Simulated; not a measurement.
An input meant for Fe(mmp)2 (C₁₀H₂₂FeO₄) (charge 0, quintet).

```yaml
crystal:
  periodic: [false, false, false]
  atoms:
    - {symbol: Fe, position_ang: [0.207689, -0.357956, -0.295570]}
    - {symbol: O, position_ang: [0.965706, -1.096180, 1.227833]}
    - {symbol: C, position_ang: [2.167615, -0.570670, 1.708269]}
    - {symbol: C, position_ang: [3.350351, -1.258838, 1.011211]}
    - {symbol: C, position_ang: [2.244779, -0.763804, 3.223961]}
    - {symbol: C, position_ang: [2.188999, 0.942474, 1.398005]}
    - {symbol: O, position_ang: [1.778631, 1.084526, 0.035850]}
    - {symbol: C, position_ang: [1.629527, 2.414260, -0.432507]}
    - {symbol: H, position_ang: [3.259238, -2.347308, 1.144288]}
    - {symbol: H, position_ang: [3.327653, -1.043009, -0.068953]}
    - {symbol: H, position_ang: [4.323366, -0.930586, 1.413894]}
    - {symbol: H, position_ang: [2.255750, -1.840623, 3.451877]}
    - {symbol: H, position_ang: [1.353667, -0.325707, 3.700338]}
    - {symbol: H, position_ang: [3.147989, -0.304350, 3.659556]}
    - {symbol: H, position_ang: [3.191278, 1.392942, 1.533586]}
    - {symbol: H, position_ang: [1.464176, 1.473418, 2.047762]}
    - {symbol: H, position_ang: [1.149956, 2.342246, -1.418119]}
    - {symbol: H, position_ang: [2.612784, 2.910937, -0.510466]}
    - {symbol: H, position_ang: [0.979489, 2.998109, 0.245262]}
    - {symbol: O, position_ang: [-0.596397, 0.459915, -1.753271]}
    - {symbol: C, position_ang: [-1.927500, 0.157085, -2.049904]}
    - {symbol: C, position_ang: [-1.988931, -1.086515, -2.948791]}
    - {symbol: C, position_ang: [-2.587614, 1.354756, -2.735776]}
    - {symbol: C, position_ang: [-2.664373, -0.123597, -0.721531]}
    - {symbol: O, position_ang: [-1.825769, -1.003573, 0.031096]}
    - {symbol: C, position_ang: [-2.268486, -1.313742, 1.341662]}
    - {symbol: H, position_ang: [-1.365547, -0.914828, -3.839125]}
    - {symbol: H, position_ang: [-1.585048, -1.959377, -2.411347]}
    - {symbol: H, position_ang: [-3.017186, -1.319452, -3.272972]}
    - {symbol: H, position_ang: [-2.084113, 1.545237, -3.695886]}
    - {symbol: H, position_ang: [-2.471865, 2.252571, -2.108501]}
    - {symbol: H, position_ang: [-3.660449, 1.187601, -2.929977]}
    - {symbol: H, position_ang: [-3.655548, -0.593169, -0.872984]}
    - {symbol: H, position_ang: [-2.795248, 0.819599, -0.153463]}
    - {symbol: H, position_ang: [-1.439516, -1.843807, 1.829973]}
    - {symbol: H, position_ang: [-3.172183, -1.947498, 1.306345]}
    - {symbol: H, position_ang: [-2.492846, -0.391079, 1.908365]}
basis:
  gaussian: {orbitals: def2-TZVP, fitting: {mean_field: def2-universal-jkfit}}
magnetization: {spin_polarized: true, initial_magnetization: 4}
hamiltonian: {xc: {name: wB97X-D}}
output: {forces: true}
```

```sh
$ dft run in.yaml --threads 2 --pin off --events-out ev --progress --plain --max-ram 32768MiB --backend cuda --devices 0, --max-vram 18GiB
```

It prints (some lines left out):

```
Error: YAML parse error: error: line 44 column 19: hamiltonian.xc: no functional is named "wB97X-D"; the names, which are not case-sensitive, are SVWN5, SPW92, PBE, PBE0, PBEsol, revPBE, revPBE0, RPBE, rPW86-PBE, HSE06, wPBEh, LC-wPBE, HISS, HF, BLYP, B3LYP, B3LYP5, BHLYP, CAM-B3LYP, r2SCAN, r2SCANh, r2SCAN0, r2SCAN50, B97, wB97, wB97X, wB97X-V, B97M-V, wB97M-V, B2PLYP, B2GP-PLYP, PBE0-DH, PBE-QIDH
42 |   gaussian: {orbitals: def2-TZVP, fitting: {mean_field: def2-universal-jkfit}}
43 | magnetization: {spin_polarized: true, initial_magnetization: 4}
44 | hamiltonian: {xc: {name: wB97X-D}}
45 | output: {forces: true}
```

In this input the method's name isn't one that the program takes here. The program refused the input.

Timing: the calculation behind this (37 atoms in its input) lasted 0.05 s of wall time on one NVIDIA H100 GPU, with 2 threads of AMD EPYC 7R13. The host and GPU were shared, and the program was a development build.
